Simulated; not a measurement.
Reactions of CH₆OSiZn (`C[SiH2][O][ZnH]`).

Calculated with an electronic-structure code (gas phase, PBE0-D4/def2-TZVP geometries, no zero-point term in ΔE). CBS: MP2 limit from def2 TZ/QZ plus the TZ coupled-cluster correction, frozen cores. This one scheme is used for every species. For Ga outer-core shells are correlated without core-valence functions, which leaves a few kJ/mol of doubt a bond. Scalar relativity is left out up to krypton. One conformer a species, not always the lowest.

Task: Order these by ΔE at CCSD(T)/CBS, lowest first. (An estimate is asked.)
A. `C[SiH2][O][ZnH]` + `BSC` → `C[S][ZnH]` + `BO[SiH2]C`
B. `C[SiH2][O][ZnH]` + `CC(C)=O` → `[CH3][ZnH]` + `C[SiH2]OC(C)=O`
C. `C[SiH2][O][ZnH]` + `[SH][GaH2]` → `[ZnH][S][GaH2]` + `C[SiH2]O`
D. `C[SiH2][O][ZnH]` + `CC(=O)OBF` → `CB(F)OC(C)=O` + `[SiH3][O][ZnH]`
E. `C[SiH2][O][ZnH]` + `BS` → `B[S][ZnH]` + `C[SiH2]O`
F. `C[SiH2][O][ZnH]` + `CSS` → `CSSC` + `[SiH3][O][ZnH]`
G. `C[SiH2][O][ZnH]` + `C[B]1[O][AlH]1` → `C[SiH2][B]1[O][AlH]1` + `C[O][ZnH]`

Result: A (-41.6 kJ/mol), C (-32.9 kJ/mol), E (-16.9 kJ/mol), D (-5.2 kJ/mol), F (+44.9 kJ/mol), B (+53.4 kJ/mol), G (+250.6 kJ/mol).

Largest T1 diagnostic: 0.017, for `B[S][ZnH]`.

Wall-clock times of runs on species here: PBE0-D4/def2-TZVP vibrational analysis (17 runs), 8 s to 9.3 min each. They ran on 2 to 4 threads of various AMD EPYC, Arm Neoverse and Intel Xeon processors (where recorded), plus one NVIDIA H100 GPU for one of the runs. Some shared hosts and GPUs; development build.
